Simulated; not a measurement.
Reactions of BBr$_{2}$H (`BrBBr`).

Program: an electronic-structure code. Geometries: PBE0-D4/def2-TZVP. ΔE: electronic, gas phase. CCSD(T)/CBS adds triple-zeta CCSD(T) − MP2 to the extrapolated MP2 energy (def2 sets, frozen cores). This one scheme is used for every species, atoms too. No spin–orbit coupling; open shells (•) take unrestricted orbitals. Spin–orbit coupling would lower the free atoms: a little for B; clearly for Br. For Br, Ge outer-core shells are correlated without core-valence functions, so the limit isn't a true one: a few kJ/mol of doubt a bond, and 10 to 20 or more in all where bonds break to atoms. Scalar relativity is left out up to krypton. One conformer a species, not always the lowest.

**Question.** Order these by ΔE at CCSD(T)/CBS, lowest first. (An estimate is asked.)
A. `BrBBr` + `C[NH][GeH3]` → `CNBBr` + `[GeH3][Br]`
B. `BrBBr` + `OCB(F)[SiH2]Cl` → `Cl[SiH2]BBr` + `OCB(F)Br`
C. `BrBBr` + `C[O][ZnH]` → `COB(Br)Br` + `[ZnH2]`
D. `BrBBr` + `C=CF` → `BBr` + `C=C(F)Br`
E. `BrBBr` → `[BH]Br`• + Br•
F. `BrBBr` → B• + 2 Br• + H•
G. `BrBBr` + H₂ → `BBr` + HBr
H. `BrBBr` + `C[NH][ZnH]` → `CNBBr` + `[ZnH][Br]`

**Answer.** H (-218.9 kJ/mol), A (-150.3 kJ/mol), C (-89.3 kJ/mol), B (-15.5 kJ/mol), G (+62.0 kJ/mol), D (+142.6 kJ/mol), E (+462.4 kJ/mol), F (+1192.0 kJ/mol).

Largest T1 diagnostic: 0.017, for `C[O][ZnH]`.

Wall-clock times of runs on species here (2 to 11 atoms): PBE0-D4/def2-TZVP relaxation (18 runs), 0.15 to 80 s each; PBE0-D4/def2-TZVP vibrational analysis (15 runs), 0.15 s to 3.3 min each. They ran on 2 to 4 threads of various AMD EPYC, Arm Neoverse and Intel Xeon processors (where recorded). Some hosts were shared with other jobs. The program was a development build.
